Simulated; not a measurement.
Ionisation of neutral thorium, [Rn] 6d2 7s2, to [Rn] 6d1 7s2 as the strength of local exchange is varied. All-electron calculation, scalar-relativistic Kohn-Sham, Slater X-alpha exchange (alpha = 2/3 is LDA exchange), no correlation, spin-polarised, spherical densities, point nucleus; open shells are filled with parallel spins first (spin-orbit coupling, left out, can overturn this in heavy ions). Program: a radial shooting solver on a logarithmic mesh with Libxc functionals.

alpha  E(Th) (hartree)  exchange (hartree)  IE (eV)  -e of the level emptied (eV)  <r> of it (bohr)
0.579      -26367.7857           -373.2043    4.959                    2.099 (6d)             3.308
0.582      -26369.7342           -375.1656    4.983                    2.120 (6d)             3.304
0.602      -26382.7278           -388.2487    5.148                    2.259 (6d)             3.272
0.663      -26422.3978           -428.2301    5.663                    2.699 (6d)             3.182
0.667      -26425.0012           -430.8559    5.697                    2.729 (6d)             3.176
0.685      -26436.7196           -442.6784    5.854                    2.864 (6d)             3.151
0.72       -26459.5202           -465.6959    6.163                    3.133 (6d)             3.105
0.942      -26604.5973           -612.5931    8.284                    5.026 (6d)             2.859

NIST Atomic Spectra Database: 6.307 eV (measured). The Delta-SCF value meets it near alpha = 0.74. Open shells are spherical and high-spin; term and fine-structure splittings are not resolved. Spin-orbit splitting is averaged out at the scalar-relativistic level.

Timing: 16 timed runs behind this took 0.41 to 0.45 s of wall time each (median 0.44 s), on one thread (processor not recorded).
